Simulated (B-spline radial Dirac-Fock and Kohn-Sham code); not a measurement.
Elastic and transport cross sections of dubnium for electrons

These are calculated numbers from a radial finite-basis atomic code; the model is relativistic (Dirac) partial waves in the static field of the Dirac-Fock atom with Furness-McCarthy exchange, without polarisation or absorption potentials. σ_tr1 and σ_tr2 weight the cross section with 1 − P₁ and 1 − P₂ of cos θ; "backward" is the share scattered beyond 90°.

```tsv
energy (eV)	σ (a₀²)	σ_tr1 (a₀²)	σ_tr2 (a₀²)	σ/σ_tr1	backward (%)
34200	2.02	0.0403	0.0722	50.2	0.51
39500	1.86	0.0327	0.0597	56.9	0.44
50000	1.63	0.0232	0.0435	70.0	0.35
53500	1.56	0.0210	0.0397	74.3	0.33
55100	1.54	0.0202	0.0382	76.3	0.32
56800	1.51	0.0193	0.0366	78.3	0.31
59300	1.47	0.0181	0.0346	81.4	0.29
64000	1.41	0.0162	0.0312	87.1	0.27
66200	1.38	0.0154	0.0298	89.7	0.26
85500	1.20	0.0106	0.0210	113	0.20
88800	1.17	0.0101	0.0200	117	0.19
100000	1.10	0.00846	0.0170	130	0.17
151000	0.885	0.00465	0.00969	190	0.11
158000	0.865	0.00436	0.00911	199	0.10
200000	?	?	?	?	?
300000	0.651	0.00173	0.00381	376	0.045
```

**Question.** Fill in the row for 200 keV.

**Answer.** σ = 0.773 a₀², σ_tr1 = 0.00310 a₀², σ_tr2 = 0.00661 a₀², σ/σ_tr1 = 249, backward 0.075 %. The ratio σ/σ_tr1 is roughly the number of elastic collisions that randomise the direction.
